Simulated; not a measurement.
C2H6AlB, SMILES `C[B]1[CH2][AlH]1`. Charge 0, multiplicity 1.

```csv
atom,x (Å),y (Å),z (Å)
C1,1.346,-0.583,0.913
B2,0.036,-0.208,0.159
C3,-0.344,0.882,-0.746
Al4,-1.847,-0.530,-0.322
H5,1.699,-1.577,0.623
H6,1.185,-0.617,1.994
H7,2.152,0.131,0.716
H8,-1.309,1.093,-1.257
H9,0.330,1.684,-1.055
H10,-3.249,-0.276,-1.026
```

(1) What are the harmonic wavenumbers in cm⁻¹ at PBE0-D4/def2-TZVP (finite differences of forces, unscaled)? (Estimate.)

(2) Is this a minimum?

(3) Give the ideal-gas thermochemistry at 298.15 K and 1 bar (rigid rotor, harmonic oscillator; point group Cs, symmetry number 1).

## Answers

(1) The calculation gave: 102, 172, 234, 396, 406, 472, 480, 530, 767, 828, 852, 892, 1028, 1300, 1393, 1452, 1460, 1564, 1907, 2909, 3035, 3107, 3111, 3112.

(2) Yes, all 24 modes are real.

(3) Zero-point energy 188.5 kJ/mol; H(298) − E = 207.6 kJ/mol; entropy 319.3 J/(mol·K), of which translation 161.5, rotation 105.4, vibration 52.4; G(298) − E = 112.4 kJ/mol.

Wall times of runs on this molecule (10 atoms): PBE0-D4/def2-TZVP relaxation, 29 s; PBE0-D4/def2-TZVP vibrational analysis, 2.8 min. They ran on 2 threads of Arm Neoverse V1. The hosts were shared, and the program was a development build.
